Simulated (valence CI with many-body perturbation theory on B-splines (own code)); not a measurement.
# Og69+: E2, M1 decay

Level of theory: configuration interaction combined with many-body perturbation theory (CI+MBPT): three valence electrons over a frozen Dirac-Fock core [Kr] 4d10, a basis of 7 s, 7 p, 7 d, 7 f, 4 g, 2 h functions for each j, with the one-electron correlation potential Σ1 (screened to all orders), the two-electron term Σ2, the three-electron term Σ3, Breit, model QED; selected single and double excitations, second order for the rest, scaled by the run's own slope (own B-spline code, finite nucleus).

No measured spectrum was set against this ion. As an estimate, large intervals hold to a few tenths of a per cent, small ones and those within an open d or f shell to about a per cent. The list stops below the first excitations out of the core. Only levels of the ground parity were solved; by the run's estimate the other parity begins above the list, which can be wrong where configurations are misplaced. The start configuration was taken from a lighter ion of the sequence.

Lines 51 to 100 of 120 in falling wavelength, among levels below 2891400 cm⁻¹, chosen from the decays that carry over 1 % of a level's rate. Wavelengths and rates use the calculated energies. Electric multipoles are in the length gauge, E1 and E2 with the static RPA response of the core. Weak lines are less certain than strong ones. Lines between different terms over intervals too small for the method are left out, as are lines whose strength nearly cancels. The highest levels of a list are the least certain. Branching is blank where the lifetime is uncertain.

Levels are named by their leading jj configuration (3d3/2^4 stands for four electrons in 3d with j = 3/2), which in mixed levels can hold well under half, so a name can repeat and another be missing. Letters in brackets count levels of one name in rising energy.

| λ vac (nm) | Upper | Lower | Type | A (s⁻¹) | Branch % |
| --- | --- | --- | --- | --- | --- |
| 21.19 | (4f5/2 4f7/2^2) J=7/2 [a] | (4f5/2^2 4f7/2) J=7/2 [a] | M1 | 6.92e+05 | 22.6 |
| 21.19 | (4f5/2 4f7/2^2) J=15/2 | (4f5/2^2 4f7/2) J=13/2 | M1 | 9.60e+05 | 51.7 |
| 21.14 | (4f5/2 4f7/2^2) J=11/2 [a] | (4f5/2^2 4f7/2) J=13/2 | M1 | 1.21e+05 | 6.5 |
| 21.05 | (4f5/2 4f7/2^2) J=7/2 [a] | (4f5/2^2 4f7/2) J=5/2 [a] | M1 | 2.06e+06 | 67.2 |
| 20.87 | (4f5/2 4f7/2^2) J=7/2 [b] | (4f5/2^2 4f7/2) J=9/2 [b] | M1 | 3.51e+04 | 1.5 |
| 20.75 | (4f7/2^3) J=11/2 | (4f5/2 4f7/2^2) J=9/2 [b] | M1 | 1.41e+06 | 34.6 |
| 20.64 | (4f5/2 4f7/2^2) J=3/2 [a] | (4f5/2^2 4f7/2) J=3/2 [a] | M1 | 2.47e+06 | 80.4 |
| 20.48 | (4f5/2 4f7/2^2) J=3/2 [a] | (4f5/2^2 4f7/2) J=5/2 [a] | M1 | 3.47e+05 | 11.3 |
| 20.42 | (4f5/2 4f7/2^2) J=13/2 [a] | (4f5/2^2 4f7/2) J=11/2 [a] | M1 | 3.63e+06 | 90.5 |
| 20.42 | (4f7/2^3) J=3/2 | (4f5/2 4f7/2^2) J=5/2 [a] | M1 | 1.36e+06 | 32.9 |
| 20.34 | (4f7/2^3) J=9/2 | (4f5/2 4f7/2^2) J=7/2 [a] | M1 | 1.71e+06 | 42.1 |
| 20.25 | (4f5/2 4f7/2^2) J=3/2 [b] | (4f5/2^2 4f7/2) J=3/2 [b] | M1 | 7.55e+05 | 22.6 |
| 20.23 | (4f5/2 4f7/2^2) J=3/2 [b] | (4f5/2^2 4f7/2) J=1/2 | M1 | 1.60e+06 | 47.7 |
| 20.20 | (4f5/2 4f7/2^2) J=3/2 [b] | (4f5/2^2 4f7/2) J=5/2 [b] | M1 | 4.75e+05 | 14.2 |
| 20.18 | (4f5/2 4f7/2^2) J=9/2 [a] | (4f5/2^2 4f7/2) J=9/2 [a] | M1 | 2.18e+06 | 66.9 |
| 20.15 | (4f7/2^3) J=9/2 | (4f5/2 4f7/2^2) J=11/2 [a] | M1 | 4.67e+05 | 11.5 |
| 19.93 | (4f5/2^2 4f7/2) J=9/2 [a] | (4f5/2^3) J=9/2 | M1 | 1.48e+06 | 99.9 |
| 19.79 | (4f5/2 4f7/2^2) J=13/2 [b] | (4f5/2^2 4f7/2) J=15/2 | M1 | 1.42e+05 | 13.4 |
| 19.68 | (4f5/2 4f7/2^2) J=5/2 [b] | (4f5/2^2 4f7/2) J=3/2 [b] | M1 | 7.13e+05 | 18.4 |
| 19.68 | (4f5/2 4f7/2^2) J=11/2 [a] | (4f5/2^2 4f7/2) J=9/2 [a] | M1 | 1.20e+06 | 64.0 |
| 19.65 | (4f7/2^3) J=9/2 | (4f5/2 4f7/2^2) J=9/2 [a] | M1 | 1.65e+06 | 40.6 |
| 19.63 | (4f5/2 4f7/2^2) J=5/2 [b] | (4f5/2^2 4f7/2) J=5/2 [b] | M1 | 1.57e+06 | 40.5 |
| 19.55 | (4f5/2 4f7/2^2) J=9/2 [b] | (4f5/2^2 4f7/2) J=7/2 [a] | M1 | 2.66e+05 | 8.8 |
| 19.54 | (4f5/2 4f7/2^2) J=5/2 [a] | (4f5/2^2 4f7/2) J=3/2 [a] | M1 | 6.38e+05 | 33.7 |
| 19.51 | (4f5/2 4f7/2^2) J=5/2 [a] | (4f5/2^2 4f7/2) J=7/2 [a] | M1 | 5.21e+05 | 27.5 |
| 19.51 | (4f5/2 4f7/2^2) J=7/2 [a] | (4f5/2^2 4f7/2) J=9/2 [a] | M1 | 6.08e+04 | 2.0 |
| 19.49 | (4f7/2^3) J=15/2 | (4f5/2 4f7/2^2) J=13/2 [a] | M1 | 2.79e+06 | 70.7 |
| 19.44 | (4f5/2 4f7/2^2) J=17/2 | (4f5/2^2 4f7/2) J=15/2 | M1 | 9.63e+05 | 99.7 |
| 19.39 | (4f5/2 4f7/2^2) J=5/2 [a] | (4f5/2^2 4f7/2) J=5/2 [a] | M1 | 2.25e+05 | 11.9 |
| 19.34 | (4f5/2 4f7/2^2) J=9/2 [c] | (4f5/2^2 4f7/2) J=9/2 [b] | M1 | 4.44e+05 | 36.6 |
| 19.34 | (4f7/2^3) J=3/2 | (4f5/2 4f7/2^2) J=3/2 [a] | M1 | 2.18e+06 | 52.6 |
| 19.30 | (4f5/2^2 4f7/2) J=5/2 [b] | (4f5/2^3) J=3/2 | M1 | 6.28e+05 | 37.3 |
| 19.27 | (4f5/2^2 4f7/2) J=1/2 | (4f5/2^3) J=3/2 | M1 | 1.13e+06 | 99.8 |
| 19.25 | (4f5/2^2 4f7/2) J=3/2 [b] | (4f5/2^3) J=3/2 | M1 | 1.50e+04 |  |
| 19.18 | (4f5/2 4f7/2^2) J=5/2 [c] | (4f5/2^2 4f7/2) J=7/2 [c] | M1 | 1.28e+06 | 69.4 |
| 19.12 | (4f5/2 4f7/2^2) J=7/2 [b] | (4f5/2^2 4f7/2) J=5/2 [b] | M1 | 1.61e+06 | 69.6 |
| 19.01 | (4f7/2^3) J=11/2 | (4f5/2 4f7/2^2) J=11/2 [a] | M1 | 6.62e+05 | 16.3 |
| 18.85 | (4f5/2 4f7/2^2) J=5/2 [b] | (4f5/2^2 4f7/2) J=7/2 [b] | M1 | 6.34e+05 | 16.4 |
| 18.71 | (4f5/2 4f7/2^2) J=1/2 | (4f5/2^2 4f7/2) J=3/2 [a] | M1 | 1.15e+05 | 6.0 |
| 18.63 | (4f5/2^2 4f7/2) J=13/2 | (4f5/2^3) J=9/2 | E2 | 2.06e+02 | 4.2 |
| 18.56 | (4f7/2^3) J=11/2 | (4f5/2 4f7/2^2) J=9/2 [a] | M1 | 7.42e+05 | 18.2 |
| 18.55 | (4f5/2 4f7/2^2) J=9/2 [a] | (4f5/2^2 4f7/2) J=11/2 [a] | M1 | 3.14e+05 | 9.7 |
| 18.45 | (4f5/2 4f7/2^2) J=11/2 [b] | (4f5/2^2 4f7/2) J=13/2 | M1 | 1.54e+05 | 9.4 |
| 18.43 | (4f5/2^2 4f7/2) J=7/2 [a] | (4f5/2^3) J=9/2 | M1 | 3.64e+05 | 85.5 |
| 18.39 | (4f5/2 4f7/2^2) J=7/2 [b] | (4f5/2^2 4f7/2) J=7/2 [b] | M1 | 2.32e+05 | 10.1 |
| 18.38 | (4f5/2 4f7/2^2) J=13/2 [b] | (4f5/2^2 4f7/2) J=13/2 | M1 | 4.42e+05 | 41.6 |
| 18.12 | (4f5/2 4f7/2^2) J=11/2 [a] | (4f5/2^2 4f7/2) J=11/2 [a] | M1 | 4.11e+05 | 22.0 |
| 18.06 | (4f5/2 4f7/2^2) J=7/2 [c] | (4f5/2^2 4f7/2) J=9/2 [b] | M1 | 8.27e+05 | 62.5 |
| 17.91 | (4f5/2 4f7/2^2) J=9/2 [c] | (4f5/2^2 4f7/2) J=11/2 [b] | M1 | 5.36e+05 | 44.2 |
| 17.72 | (4f5/2 4f7/2^2) J=3/2 [b] | (4f5/2^2 4f7/2) J=5/2 [a] | M1 | 5.10e+05 | 15.2 |

Cost: the run behind this took 36 s of wall time on one thread of Intel Xeon at 2.3 GHz. The host was shared with other jobs.
